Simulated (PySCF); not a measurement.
PySCF input:

```python
from pyscf import gto, scf, dft

mol = gto.M(
    atom='''
    Cs    0.00000000    0.00000000    0.00000000
    ''',
    basis='def2-tzvpd',
    ecp='def2-tzvp',
    charge=0,
    spin=1,
    symmetry='D2h',
    verbose=4,
)

mf = dft.UKS(mol, xc='tpss').density_fit(auxbasis='def2-universal-jkfit')
mf.grids.level = 3
mf.conv_tol = 1e-9
mf.max_cycle = 100
mf.max_memory = 1500
mf.kernel()
if not mf.converged:
    mf = mf.newton()
    mf.kernel(mf.make_rdm1())
mf.analyze()
```

Task: Which total energy does the run end on?

Result: -20.14463 Eh (TPSS/def2-TZVPD).
